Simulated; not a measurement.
The numbers below are computed, except where a source is named.
Problem. Coherent X-ray form factor from a spherical all-electron density. Level of theory: Dirac Kohn-Sham, PBE, spin-unpolarised, spherical densities, point nucleus (a radial shooting solver on a logarithmic mesh with Libxc functionals).

sin(theta)/lambda (1/angstrom),f0 (electrons)
0.05,60.893
0.1,60.575
0.15,60.051
0.2,59.330
0.25,58.422
0.3,57.344
0.4,54.742
0.5,51.673
0.6,48.298
0.8,41.242
1,34.579
1.25,27.666
1.5,22.593
2,16.787

The species is in the configuration that NIST lists as its ground one. Which atom or ion scatters so?

Solution. The actinium ion Ac28+, [Kr] 4d10 4f14 5s1. Extrapolating in s^2 from the first two rows gives f0(0) = 61.0, near the electron count 61; among species with that count, the fall with angle is slower the higher Z, and the table is that of Z = 89; from so few rows the species is fixed only to a neighbour or two.

Run time: the calculation behind this took 0.16 s on one thread (processor not recorded).
